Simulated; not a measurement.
Reactions of C3H11BSi, SMILES `CBC[SiH2]C`.

Gas-phase electronic energies from the program, PBE0-D4/def2-TZVP geometries. CCSD(T)/CBS adds triple-zeta CCSD(T) − MP2 to the extrapolated MP2 energy (def2 sets, frozen cores). This one scheme is used for every species. DFT in def2-TZVPP. For Se outer-core shells are correlated without core-valence functions, which leaves a few kJ/mol of doubt a bond. Scalar relativity is left out up to krypton. Each species was taken in one conformer, which may not be the lowest.

```
                                                             reaction  CCSD(T)/CBS(def2) (eV)
                        `CBC[SiH2]C` + `CCSS` → `C[SiH2]CSS` + `CBCC`                       ?
                      `CBC[SiH2]C` + `OC=S` → `CBCC(O)=S` + `C[SiH3]`                    0.30
`CBC[SiH2]C` + `[SiH3]CN[SiH2]Cl` → `CBNC[SiH3]` + `C[SiH2]C[SiH2]Cl`                   -0.76
            `CBC[SiH2]C` + `C=C[SiH3]` → `C=C([SiH3])BC` + `C[SiH2]C`                   -0.04
                          `CBC[SiH2]C` + `C=N` → `C=NBC` + `C[SiH2]C`                   -0.90
                `CBC[SiH2]C` + `N[SiH2]F` → `C[SiH2]N[SiH2]F` + `CBC`                   -0.45
                 `CBC[SiH2]C` + `O=C[SeH]` → `C[SiH2][Se]C=O` + `CBC`                   -0.53
                                          `CBC[SiH2]C` → `CB[SiH2]CC`                       ?
                            `CBC[SiH2]C` + `BS` → `C[SiH2]BS` + `CBC`                    0.29
                          `CBC[SiH2]C` + `NCF` → `CBNCF` + `C[SiH2]C`                       ?
```

Question: Fill in the missing values. (Estimate.)

Answer: Computed: `CBC[SiH2]C` + `CCSS` → `C[SiH2]CSS` + `CBCC`: +0.35 eV; `CBC[SiH2]C` → `CB[SiH2]CC`: +1.03 eV; `CBC[SiH2]C` + `NCF` → `CBNCF` + `C[SiH2]C`: -1.17 eV.

Largest T1 diagnostic: 0.018, for `OC=S`.

Wall times of runs on species here (5 to 16 atoms): PBE0-D4/def2-TZVPP single point (25 runs), 0.55 to 6 s each on 2 to 4 threads, plus one NVIDIA H100 GPU for one of the runs; CCSD(T)/def2-TZVPP single point (25 runs), 1.5 s to 16 min each on 2 to 4 threads, plus one NVIDIA H100 GPU for one of the runs. They ran on various AMD EPYC, Arm Neoverse and Intel Xeon processors (where recorded). Some hosts and some GPUs were shared, and the program was a development build.
